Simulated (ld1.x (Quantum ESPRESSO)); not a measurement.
**Building the PAW potential for curium (Cm) (LDA (PZ), scalar-relativistic).**

- Element: curium
- Generator: ld1.x (Quantum ESPRESSO) 7.5
- Type: PAW
- Functional: LDA (PZ)
- Relativity: scalar-relativistic
- Frozen core: [Xe] 4f14 5d10
- Valence charge: 18
- Reference configuration: 5f7 6s2 6p6 6d1.5 7s1.5 7p0
- Partial waves: 6s (bound): rcut 1.70, rcutus 1.80 bohr; 7s (bound): rcut 1.70, rcutus 1.80 bohr; 6p (bound): rcut 2.85, rcutus 3.10 bohr; 7p (bound, empty): rcut 2.85, rcutus 3.10 bohr; 6d (bound): rcut 2.65, rcutus 3.10 bohr; 6d channel at 0.4 Ry: rcut 2.65, rcutus 3.10 bohr; 5f (bound): rcut 1.35, rcutus 1.90 bohr; 5f channel at 0.05 Ry: rcut 1.35, rcutus 1.90 bohr
- Local potential: all-electron potential smoothed inside 1.40 bohr (lloc = -2)
- Core correction: a·sin(br)/r model core, default radius (core density twice the valence density)
- Augmentation charge: PSQ, inside the norm-conserving radii

All-electron outer shells of the reference configuration (LDA (PZ), scalar-relativistic, ld1.x):

| shell | level (eV) | outermost node (bohr) | outermost maximum (bohr) |
| --- | --- | --- | --- |
| 5p | -247.03 | 0.38 | 0.65 |
| 5d | -120.63 | 0.40 | 0.73 |
| 6s | -55.86 | 0.71 | 1.23 |
| 6p | -25.71 | 0.82 | 1.49 |
| 5f | -6.52 | 0.40 | 0.91 |
| 7s | -4.58 | 1.60 | 3.23 |
| 6d | -1.98 | 0.98 | 2.28 |
| 7p | -1.15 | 2.06 | 4.82 |

Question: Does this generation succeed?

Answer: No. ld1.x (Quantum ESPRESSO) 7.5 stopped with "new_paw_hamiltonian: negative rho": the spherical valence density built from the smooth waves and the augmentation charge turned negative at some radius.

The run behind this lasted 0.23 s of wall time on one thread (processor not recorded).
